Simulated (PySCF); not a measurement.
Species: [Pt(C2H4)Cl3]-, C2H4Cl3Pt (charge -1 and singlet state).
Bonds: Pt1–C2, Pt1–C3, Pt1–Cl8, Pt1–Cl9, Pt1–Cl10, C2–C3. Hydrogens: H4, H5 on C2; H6, H7 on C3.

Theory: PBE0-D3(BJ)/def2-SVP geometry optimisation, gas phase, def2 core potentials past Kr (PySCF).

**Question.** What internal coordinates does the optimisation give?

**Answer.** 
| bond | length (Å) |
| --- | --- |
| Pt1–C2, Pt1–C3 | 2.100 |
| Pt1–Cl8, Pt1–Cl10 | 2.341 |
| Pt1–Cl9 | 2.334 |
| C2–C3 | 1.406 |
| C2–H4 and 3 like bonds | 1.094 |

Bonds in one row agree within 0.01 Å and their mean is given. A selection of angles:
| angle | degrees |
| --- | --- |
| C2–Pt1–C3 | 39.1 |
| C2–Pt1–Cl8 | 88.7 |
| C2–Pt1–Cl9 | 160.4 |
| Cl8–Pt1–Cl9 | 91.3 |
| Cl8–Pt1–Cl10 | 177.4 |
| Pt1–C2–C3 | 70.4 |
| Pt1–C2–H4 | 108.2 |
| C3–C2–H4 | 119.8 |
| H4–C2–H5 | 117.2 |

Pt1 (platinum bonded to 2 C and 3 Cl) has τ5 = (β − α)/60° = 0.28 from the two widest angles, 177.4° and 160.5° (0 for a square pyramid, 1 for a trigonal bipyramid).

Point group: C2v (tolerance 0.08 Å). Whether it is a minimum is left open (no frequencies). The geometry's basis has no diffuse functions, a weakness for an anion.

Hardware: one thread, AMD EPYC 9B45 (x86_64), shared host with 96 logical CPUs at a one-minute load of 22. Cost: 60 s of wall time, 0.56 GiB resident at most. These figures are those of the optimisation.
